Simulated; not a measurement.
Correlation energies from several functionals, in hartree. Species: Ne3+ [He] 2s2 2p3; Te+ [Kr] 4d10 5s2 5p3; Be2+ [He]. All-electron calculation, non-relativistic Kohn-Sham, PBE, spin-polarised, spherical densities, point nucleus. Program: a radial shooting solver on a logarithmic mesh with Libxc functionals. Every spin shell is full or empty, so the densities are truly spherical. Functionals are evaluated on that one density, not self-consistently.

[
 {"functional": "PW92", "Ne3+": "-0.51019", "Te+": "-4.8962", "Be2+": "-0.15007"},
 {"functional": "VWN5", "Ne3+": "-0.51313", "Te+": "-4.9180", "Be2+": "-0.15086"},
 {"functional": "PZ", "Ne3+": "-0.50126", "Te+": "-4.8929", "Be2+": "-0.14934"},
 {"functional": "PBE", "Ne3+": "-0.19919", "Te+": "-2.7346", "Be2+": "-0.045569"},
 {"functional": "revTPSS", "Ne3+": "-0.21162", "Te+": "-2.7679", "Be2+": "-0.049116"},
 {"functional": "SCAN", "Ne3+": "-0.20124", "Te+": "-2.7306", "Be2+": "-0.041501"},
 {"functional": "r2SCAN", "Ne3+": "-0.20269", "Te+": "-2.7478", "Be2+": "-0.041501"},
 {"functional": "Tao-Mo", "Ne3+": "-0.17266", "Te+": "-2.6420", "Be2+": "-0.031628"}
]

Timing: 3 timed runs behind this took 0.07 to 0.2 s of wall time each, on one thread (processor not recorded).
